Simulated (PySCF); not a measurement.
Removing the step error of a finite difference

System: CH$_{4}$Cl$_{2}$OSi, singlet, at a GFN2-xTB geometry, atoms displaced at random by about 0.08 Å a coordinate. Level: PySCF with HF/6-31G, gradient. Sums are taken with unrounded values, so a last digit can differ.

Central differences of the energy along z of atom 2 gave a gradient component of 0.121919 Eh/bohr at step 0.05 and 0.125715 Eh/bohr at step 0.2 (atomic units).

Q: Extrapolate to zero step.

A: The leading error of a symmetric difference goes as h², so A(h) = A0 + c h². Then c = (0.125715 - (0.121919))/(0.2² - 0.05²) = 0.101 (atomic units) and A0 = 0.121919 - c × 0.05² = 0.121666 Eh/bohr. The analytic value from the same program and level is 0.121668 Eh/bohr: the smaller step missed it by 0.000251, the extrapolation by -0.000002.
